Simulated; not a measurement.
`COB[SiH2][SiH3]` + `S[CH2][GaH2]` → `[SiH3][SiH2]BS` + `CO[CH2][GaH2]`  (redistribution)

Computed with an electronic-structure code on PBE0-D4/def2-TZVP structures; ΔE is electronic, products minus reactants. CCSD(T)/CBS adds triple-zeta CCSD(T) − MP2 to the extrapolated MP2 energy (def2 sets, frozen cores). Functionals use def2-TZVPP. For Ga outer-core shells are correlated without core-valence functions, which leaves a few kJ/mol of doubt a bond. Scalar relativity is left out up to krypton. Each species was taken in one conformer, which may not be the lowest. Close contacts that the SMILES don't draw, and that count in the energies: Ga···S 2.62 Å in `S[CH2][GaH2]`.

```tsv
level	ΔE (eV)
PBE-D4	0.96
HF/def2-TZVPP	0.88
HF/def2-QZVPP	0.89
MP2/def2-QZVPP	1.04
```

**Question.** What does CCSD(T)/CBS give? (An estimate is asked.)

**Answer.** The calculation gave: +1.02 eV. The listed levels differ from it by -0.06, -0.14, -0.13, 0.02 eV.

Largest T1 diagnostic among the species: 0.016.

In def2-TZVPP, CCSD(T) changes the Hartree–Fock value by +0.10 eV (the triples alone add +0.02 eV) and MP2 changes it by +0.13 eV.

CCSD(T)/CBS has its own doubt, a few kJ/mol and more with outer-core shells, so smaller differences from it don't rank the levels.

Wall times of runs on species here (8 to 14 atoms): PBE-D4/def2-TZVPP single point (4 runs), 2.2 to 3 s each; CCSD(T)/def2-TZVPP single point (4 runs), 63 s to 16 min each. They ran on 2 to 4 threads of Arm Neoverse V1 or Arm Neoverse V2. The hosts were shared with other jobs. The program was a development build.
